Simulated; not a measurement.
Reactions of AlH$_{6}$NSi (`[AlH2][NH][SiH3]`).

Gas-phase electronic energies from the program, PBE0-D4/def2-TZVP geometries. CCSD(T)/CBS is the MP2 limit (def2-TZVPP, def2-QZVPP) plus CCSD(T) − MP2 in def2-TZVPP, frozen cores. This one scheme is used for every species. Functionals use def2-TZVPP. For Br, Ga, Se outer-core shells are correlated without core-valence functions, which leaves a few kJ/mol of doubt a bond. Scalar relativity is left out up to krypton. Each species was taken in one conformer, which may not be the lowest. Close contacts that the SMILES don't draw, and that count in the energies: Al···F 2.03 Å in `N[SiH](F)[CH2][AlH2]`; H···Al 1.95 Å in `CB[NH][AlH2]`; Al···N 2.27 Å in `BNC[CH2][AlH2]`.

| reaction | B2PLYP (kJ/mol) | ωB97M-V (kJ/mol) |
| --- | --- | --- |
| `[AlH2][NH][SiH3]` + `C=C(O)F` → `C=C(F)O[SiH3]` + `[NH2][AlH2]` | -36 | -32 |
| `[AlH2][NH][SiH3]` + `NC[SiH](N)F` → `N[SiH](F)[CH2][AlH2]` + `NN[SiH3]` | 166 | 154 |
| `[AlH2][NH][SiH3]` + `CO[SiH](Br)O[SiH3]` → `[SiH3]O[SiH](Br)O[SiH3]` + `C[NH][AlH2]` | -64 | -62 |
| `[AlH2][NH][SiH3]` + `OC(S)(S)[SeH]` → `[SiH3][NH][AlH][SeH]` + `OC(S)S` | -183 | -181 |
| `[AlH2][NH][SiH3]` + `[SiH3][SeH]` → `[AlH2][Se][SiH3]` + `N[SiH3]` | -20 | -23 |
| `[AlH2][NH][SiH3]` + `CBN` → `CB[NH][AlH2]` + `N[SiH3]` | 37 | 32 |
| `[AlH2][NH][SiH3]` + `CO[SiH](O)Cl` → `CO[SiH](Cl)O[SiH3]` + `[NH2][AlH2]` | -53 | -51 |
| `[AlH2][NH][SiH3]` + `C[O][Ga]([OH])[Br]` → `C[O][Ga]([Br])[O][SiH3]` + `[NH2][AlH2]` | -48 | -45 |
| `[AlH2][NH][SiH3]` + `CC(=N)O` → `C/C(O)=N\[SiH3]` + `[NH2][AlH2]` | 5 | 6 |
| `[AlH2][NH][SiH3]` + `BNCCN` → `BNC[CH2][AlH2]` + `NN[SiH3]` | 223 | 209 |

(1) Give the CCSD(T)/CBS values in the same order. (Estimate.)

Largest T1 diagnostic: 0.013, for `C/C(O)=N\[SiH3]`.

Answers

(1) The calculation gave: -33, 165, -64, -181, -25, 32, -52, -46, 8, 219 kJ/mol.

Wall-clock times of runs on species here (6 to 14 atoms): PBE0-D4/def2-TZVPP single point (26 runs), 0.6 to 20 s each on 2 to 4 threads, plus one NVIDIA H100 GPU for 4 of the runs; PBE0-D4/def2-TZVP vibrational analysis (15 runs), 15 s to 9.2 min each on 2 to 4 threads, plus one NVIDIA H100 GPU for one of the runs. They ran on various AMD EPYC, Arm Neoverse and Intel Xeon processors (where recorded). Some hosts and some GPUs were shared, and the program was a development build.
